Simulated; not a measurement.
Results of a calculation; reference values are marked as such.
All-electron atom: Fe3+ in [Ar] 3d4 4p1 (not the ground configuration). Level of theory: scalar-relativistic Kohn-Sham, BLYP, spin-polarised, spherical densities, finite nucleus; open shells are filled with parallel spins first; Fermi nuclear charge, rms radius 3.7377 fm (a radial shooting solver on a logarithmic mesh with Libxc functionals).

Radial electron density D(r) = 4 pi r^2 rho(r):

r (bohr),D(r) (e/bohr),spin D(r)
0.005566,3.761,-0.000240
0.006326,4.648,-0.000294
0.007247,5.787,-0.000362
0.008237,7.067,-0.000436
0.009437,8.673,-0.000524
0.01073,10.43,-0.000614
0.01229,12.56,-0.000711
0.01397,14.81,-0.000795
0.016,17.41,-0.000861
0.01819,20.00,-0.000878
0.02083,22.80,-0.000812
0.02368,25.34,-0.000622
0.02713,27.77,-0.000212
0.03083,29.62,0.000461
0.03505,30.87,0.00153
0.04015,31.39,0.00325
0.04563,31.08,0.00562
0.05228,29.95,0.00919
0.05942,28.36,0.0138
0.06808,26.52,0.0206
0.07737,25.11,0.0293
0.08864,24.49,0.0419
0.1007,25.07,0.0587
0.1154,26.97,0.0846
0.1312,29.64,0.121
0.1503,32.62,0.181
0.1708,34.59,0.268
0.1957,34.84,0.409
0.2224,32.83,0.608
0.2548,28.51,0.910
0.2896,23.28,1.30
0.3318,17.90,1.82
0.3771,14.29,2.41
0.4321,12.76,3.09
0.4911,13.27,3.69
0.5582,14.75,4.16
0.6395,16.03,4.41
0.7268,15.98,4.33
0.8327,14.30,3.95
0.9464,11.58,3.38
1.084,8.289,2.68
1.232,5.505,2.06
1.412,3.306,1.53
1.605,2.002,1.17
1.838,1.244,0.933
2.089,0.8771,0.774
2.394,0.6443,0.618
2.721,0.4679,0.462
3.117,0.2979,0.297
3.543,0.1674,0.167
4.059,0.07468,0.0747
4.613,0.02833,0.0283
5.285,0.007866,0.00787
6.007,0.001803,0.00180
6.882,0.0002734,0.000273

D(r) has 3 maxima, at r = 0.0408, 0.185, 0.682 bohr, and minima at 0.0886, 0.443 bohr, inside which lie 2.11, 10.64 electrons.

The calculation behind this took 0.2 s (wall time) on one thread (processor not recorded).
